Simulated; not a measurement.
`C1=C[O][Cu-][O+]=C1` + `[SiH3]N[SiH3]` → `[SiH3][N]([SiH3])[Cu]` + `O=C/C=C\O` at 700 K and 1 bar (ligand exchange at a Cu–O bond).

Gas-phase electronic energies from the program, PBE0-D4/def2-TZVP geometries. CCSD(T)/CBS is the MP2 limit (def2-TZVPP, def2-QZVPP) plus CCSD(T) − MP2 in def2-TZVPP, frozen cores. This one scheme is used for every species. Scalar relativity is left out up to krypton. Each species was taken in one conformer, which may not be the lowest.

| species | CCSD(T)/CBS energy (Eh) | H − E (kJ/mol) | S (J/(mol·K)) |
| --- | --- | --- | --- |
| `C1=C[O][Cu-][O+]=C1` | -1905.80810 | 217.1 | 422.2 |
| `[SiH3]N[SiH3]` | -637.10515 | 245.6 | 444.2 |
| `[SiH3][N]([SiH3])[Cu]` | -2275.98935 | 226.4 | 495.1 |
| `O=C/C=C\O` | -266.88308 | 235.0 | 375.8 |

H − E and S are ideal-gas, rigid-rotor, harmonic terms from PBE0-D4/def2-TZVP, for one conformer and one mirror image of each species. 1 Eh = 2625.50 kJ/mol, R = 8.31446 J/(mol·K).

Task: By hand: ΔE, ΔH, ΔS and ΔG.

Result: ΔE = (-2275.98935) + (-266.88308) − (-1905.80810) − (-637.10515) = 0.04082 Eh = 107.2 kJ/mol. Δ(H − E) = 226.4 + 235.0 − 217.1 − 245.6 = -1.3, so ΔH = 105.9 kJ/mol. ΔS = 495.1 + 375.8 − 422.2 − 444.2 = 4.5 J/(mol·K). ΔG = 105.9 − 700 × (4.5)/1000 = 102.8 kJ/mol.

Task: By hand: the equilibrium constant, and the temperature at which ΔG would vanish if ΔH and ΔS stayed fixed.

Result: log₁₀ K = −ΔG/(RT ln 10) = -7.7. ΔG = 0 at ΔH/ΔS = 23533 K, far beyond where these terms or the molecules hold.

The number of gas molecules stays the same, so ΔS is small and ΔH decides. A doubt of 5 kJ/mol in ΔE shifts log₁₀ K by 0.4 here. Other conformers and mirror images would add mixing entropy, several J/(mol·K) or more a flexible species. Modes under 60 cm⁻¹, often nearly free rotors, make the harmonic entropy too high. These are equilibria of isolated gas molecules and say nothing of rates. Largest T1 diagnostic: 0.026 (customary marks: 0.02 for closed shells, 0.045 for open ones).

Wall times of runs on species here (9 to 10 atoms): PBE0-D4/def2-TZVPP single point (4 runs), 2.3 to 6.5 s each on 2 to 4 threads; CCSD(T)/def2-QZVPP single point, 17 s on one NVIDIA H100 GPU, with 2 threads; CCSD(T)/def2-TZVPP single point (2 runs), 13 to 42 s each on 2 threads, plus one NVIDIA H100 GPU for one of the runs; PBE0-D4/def2-TZVP vibrational analysis (4 runs), 84 s to 3.8 min each on 2 to 4 threads. They ran on Arm Neoverse V1 or Arm Neoverse V2 (where recorded). Some hosts and some GPUs were shared, and the program was a development build.
